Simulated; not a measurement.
## One reagent, a row of partners

Four-centre ligand exchange: AsH₃ meets different compounds of Si. Each row is one chosen step, not always the lowest open to these reactants.

Gas-phase electronic energies, without zero-point energy, by CCSD(T) at an estimated basis limit (MP2 extrapolated from triple and quadruple zeta, plus CCSD(T) − MP2 in triple zeta); the program, def2-TZVPP and QZVPP, frozen cores, on PBE0-D4/def2-TZVP structures. Extrapolation: Hartree–Fock as exp(−7.88 √X), correlation as X^−2.97. All energies, in eV, count from the separated reactants, without counterpoise correction; the start and end structures are the complexes reached by relaxing down from the saddle, and deeper ones may exist. Brackets give SMILES, or, where every atom is bracketed, only which atoms are joined. Steps whose reference was doubtful or whose search ended elsewhere are left out.

| reactants | products | broken | formed | start structure | saddle | end structure |
| --- | --- | --- | --- | --- | --- | --- |
| C₂H₈Si (C[SiH2]C) + AsH₃ | CH₇AsSi ([CH3][SiH2][AsH2]) + CH₄ | As–H, C–Si | As–Si, C–H | -0.091 | 2.770 | -0.454 |
| Si₂NH₇ ([NH2][SiH2][SiH3]) + AsH₃ | Si₂AsH₇ ([SiH3][SiH2][AsH2]) + NH₃ | As–H, N–Si | As–Si, H–N | -0.084 | 1.195 | -0.146 |
| SiH₄S ([SiH3][SH]) + AsH₃ | SiAsH₅ ([SiH3][AsH2]) + H₂S | As–H, S–Si | As–Si, H–S | -0.097 | ? | 0.171 |
| SiNH₅S ([NH2][SiH2][SH]) + AsH₃ | SiAsNH₆ ([NH2][SiH2][AsH2]) + H₂S | As–H, S–Si | As–Si, H–S | -0.069 | 2.116 | 0.317 |
| SiH₄O ([OH][SiH3]) + AsH₃ | SiAsH₅ ([SiH3][AsH2]) + H₂O | As–H, O–Si | As–Si, H–O | -0.057 | 1.976 | 0.448 |

Task: What is the height of the saddle for SiH₄S ([SiH3][SH]) + AsH₃? (An estimate is asked for; the value comes from the calculation.)

Result: By the calculation: 2.406 eV relative to the separated reactants, between the members at 2.116 and 2.770; above its start structure the barrier is 2.406 − (-0.097) ≈ 2.502 eV.

The T1 diagnostic stays at or below 0.014. The filled d shells of As are correlated in sets not built for that, so values that involve them are less sure.

For scale, one of the runs: CCSD(T)/def2-TZVPP, 306 basis functions, launched by `dft run in.yaml --threads 8 --pin off --events-out ev --progress --plain --max-ram 19148MiB`. The run took 4.9 min on 8 CPU threads of an Arm Neoverse V2 (shared host), with 10 GiB of host memory at its peak.
